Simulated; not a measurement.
Consider the ligand exchange at a B–S bond: `B[S][GeH3]` + `CN[SiH2]F` → `BN(C)[SiH2]F` + `[SH][GeH3]`.

Program: an electronic-structure code. Geometries: PBE0-D4/def2-TZVP. ΔE: electronic, gas phase. CCSD(T)/CBS adds triple-zeta CCSD(T) − MP2 to the extrapolated MP2 energy (def2 sets, frozen cores). For Ge outer-core shells are correlated without core-valence functions, which leaves a few kJ/mol of doubt a bond. Scalar relativity is left out up to krypton. Each species was taken in one conformer, which may not be the lowest.

```
       species  CCSD(T)/CBS(def2) energy (Eh)
  `B[S][GeH3]`                    -2501.70931
   `CN[SiH2]F`                     -485.32263
`BN(C)[SiH2]F`                     -510.74652
  `[SH][GeH3]`                    -2476.30083
```

Problem. Work out ΔE.

Solution. ΔE = (-510.74652) + (-2476.30083) − (-2501.70931) − (-485.32263) = -0.01541 Eh = -40.5 kJ/mol.

Largest T1 diagnostic among the species: 0.014.

Wall times of runs on species here: PBE0-D4/def2-TZVP vibrational analysis (3 runs), 33 s to 3.2 min each. They ran on 2 threads of AMD EPYC 7R13 or Arm Neoverse V1 (where recorded). Some shared hosts; development build.
